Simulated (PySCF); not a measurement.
Choosing a molecule for a target property.

All species are isolated and taken at one optimised geometry, non-relativistic unless stated; the electronic structure was computed with PySCF and density fitting.

The conformers computed, where there is a choice (atom-mapped SMILES and torsion angles):
- `[CH:1]#[C:2][C:3](=[O:4])[C:5]([CH3:6])([CH3:7])[SiH3:8]`: C2–C3–C5–C6 -34°
- `[O:1]=[CH:2][NH:3][C:4]1=[CH:5][CH2:6][C:7]([F:8])=[CH:9]1`: O1–C2–N3–C4 0°, C2–N3–C4–C5 0°
- `[SiH3:1][NH:2][SiH2:3][NH:4][SiH3:5]`: Si1–N2–Si3–N4 174°, N2–Si3–N4–Si5 174°
- `[OH:1][CH2:2][c:3]1[cH:4][cH:5][cH:6][cH:7][cH:8]1`: O1–C2–C3–C4 -88°, H–O1–C2–C3 -53°
- `[CH3:1][O:2][C:3]1=[CH:4][C:5]([CH3:6])=[CH:7][SiH2:8]1`: C1–O2–C3–C4 0°
- `[CH2:1]=[CH:2][C:3]([CH3:4])=[C:5]=[CH:6][CH:7]=[O:8]`: C1–C2–C3–C4 -1°, C5–C6–C7–O8 178°

Question: Wanted: electronic spatial extent ⟨r²⟩ about the centre of nuclear charge below 1200 bohr² (PBE0/def2-SVPD) and static isotropic polarisability above 97 au (PBE0/def2-SVPD), at GFN2-xTB geometries. Which candidate meets both?
A. `[SiH3]N[SiH2]N[SiH3]`
B. `O=CNC1=CCC(F)=C1`
C. `C#CC(=O)C(C)(C)[SiH3]`
D. `OCc1ccccc1`
E. `O(C)C1[SiH2]C=C(C=1)C`

Answer: C. Computed values:
| species | electronic spatial extent ⟨r²⟩ about the centre of nuclear charge | static isotropic polarisability |
| --- | --- | --- |
| OCc1ccccc1 | 980 bohr² | 83.8 au |
| C#CC(=O)C(C)(C)[SiH3] | 1167 bohr² | 99.1 au |
| O(C)C1[SiH2]C=C(C=1)C | 1322 bohr² | 101.8 au |
| O=CNC1=CCC(F)=C1 | 1360 bohr² | 80.1 au |
| [SiH3]N[SiH2]N[SiH3] | 1521 bohr² | 94.2 au |

Question: Wanted: HOMO–LUMO gap between 5.4 eV and 5.6 eV (PBE0/def2-SVPD) and dipole moment above 2 D (PBE0/def2-SVPD), at GFN2-xTB geometries. Which candidate meets both?
A. `C#CC(=O)C(C)(C)[SiH3]`
B. `C(NC1=CCC(F)=C1)=O`
C. `[SiH3]N[SiH2]N[SiH3]`
D. `OCc1ccccc1`
E. `C=CC(C)=C=CC=O`

Answer: E. Computed values:
```
              species  HOMO–LUMO gap  dipole moment
   C(NC1=CCC(F)=C1)=O        5.33 eV         2.68 D
       C=CC(C)=C=CC=O        5.44 eV         4.27 D
C#CC(=O)C(C)(C)[SiH3]        5.78 eV         3.08 D
           OCc1ccccc1        6.88 eV         1.71 D
 [SiH3]N[SiH2]N[SiH3]        7.37 eV         1.15 D
```

Question: Wanted: lowest triplet excitation (Tamm–Dancoff) above 2.7 eV (TDA PBE0/def2-SVPD) and HOMO energy below -7.5 eV (PBE0/def2-SVPD), at GFN2-xTB geometries. Which candidate meets both?
A. `O=CNC1=CCC(F)=C1`
B. `[SiH3]N[SiH2]N[SiH3]`
C. `COC1=CC(C)=C[SiH2]1`
D. `C#CC(=O)C(C)(C)[SiH3]`

Answer: D. Computed values:
| species | lowest triplet excitation (Tamm–Dancoff) | HOMO energy |
| --- | --- | --- |
| COC1=CC(C)=C[SiH2]1 | 2.57 eV | -5.89 eV |
| O=CNC1=CCC(F)=C1 | 2.90 eV | -6.25 eV |
| C#CC(=O)C(C)(C)[SiH3] | 3.27 eV | -7.63 eV |
| [SiH3]N[SiH2]N[SiH3] | 5.75 eV | -7.44 eV |

Run times: 6 timed runs behind this (TDDFT PBE0/def2-SVPD; inputs of 15 to 18 atoms) needed 28 s to 1.7 min of wall time each (median 45 s), on one thread of AMD EPYC 9R14 or Arm Neoverse N1 (where recorded). Some hosts were shared, so the times are rough.
